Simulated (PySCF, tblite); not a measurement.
## TiF(OH)3 and aluminium trichloride

A gas-phase complex of TiF(OH)3 and aluminium trichloride; neutral, singlet. The structure comes from a short search (4 tight-binding starts) and was relaxed by PBE0-D3(BJ)/def2-SVP; another way of binding may lie lower. No frequency run checks that it is a minimum.

| part | name | SMILES | atoms | charge | multiplicity |
| --- | --- | --- | --- | --- | --- |
| 1 | TiF(OH)3 | [OH][Ti]([OH])([OH])[F] | 1–8 | 0 | 1 |
| 2 | aluminium trichloride | [Cl][Al]([Cl])[Cl] | 9–12 | 0 | 1 |

```csv
atom,part,x (Å),y (Å),z (Å)
O1,1,0.952,-0.321,1.258
Ti2,1,0.105,-0.768,-0.214
O3,1,-0.485,0.786,-0.800
O4,1,-1.002,-2.114,0.692
F5,1,1.318,-1.458,-1.240
H6,1,1.043,0.541,1.680
H7,1,-1.191,0.888,-1.452
H8,1,-0.834,-2.347,1.614
Cl9,2,-1.414,-4.993,-0.638
Al10,2,-2.199,-3.070,-0.326
Cl11,2,-1.819,-1.708,-2.000
Cl12,2,-4.117,-2.878,0.513
```

Contacts between parts, classed by geometry: O4···Al10 1.839 Å (bond); Ti2···Cl11 2.788 Å (bond).

The parts are joined by the bonds O4–Al10 and Ti2–Cl11, so these are energies of forming such bonds; deforming the relaxed parts to their shape in the adduct costs 27.5 kcal/mol, which the interaction energies leave out.

Interaction energies are complex less parts, with the parts frozen as they stand in it; counterpoise-corrected, in kcal/mol (PySCF).

**Question.** How strongly do the parts interact, level by level?

**Answer.** 
```json
{"level": "PBE0-D3(BJ)/def2-SVP", "interaction": "-62.81", "superposition error removed": "-9.44"}
{"level": "PBE-D4/def2-SVP", "interaction": "-56.83", "superposition error removed": "-10.47"}
```

**Question.** What holds them together? Decompose the PBE0-D3(BJ)/def2-SVP energy: frozen parts, their antisymmetrised product, then relaxation.

**Answer.** electrostatic -93.3, Pauli repulsion +91.8, orbital relaxation -66.7, dispersion correction -4.0 kcal/mol, which sum to the value before the counterpoise correction; the Pauli term holds the exchange-correlation of the frozen density too. Of the attraction, 57 % is electrostatic, 41 % is orbital relaxation, 2 % is dispersion correction.

The parts were also relaxed and run alone, at the levels used for the complex: shieldings by PBE0/pcSseg-1.

**Question.** How do these values change when the complex forms?

**Answer.** 
| property | alone | in the complex | change |
| --- | --- | --- | --- |
| shielding of O4 (ppm) | 4.4 | 166.7 | +162.3 |
| shielding of Al10 (ppm) | 412.2 | 462.6 | +50.4 |
| shielding of Ti2 (ppm) | -106.7 | -145.6 | -38.9 |
| shielding of Cl11 (ppm) | 910.1 | 906.4 | -3.7 |

The geometry optimisation stopped short of its threshold.

Run times: 4 timed runs behind this (inputs of 12 atoms) took 14 s to 1.9 min of wall time each, on one thread of Arm Neoverse N1. Among them: PBE0/pcSseg-1 NMR shielding in PySCF, 1.9 min. The hosts were shared with other jobs, which can slow a run.
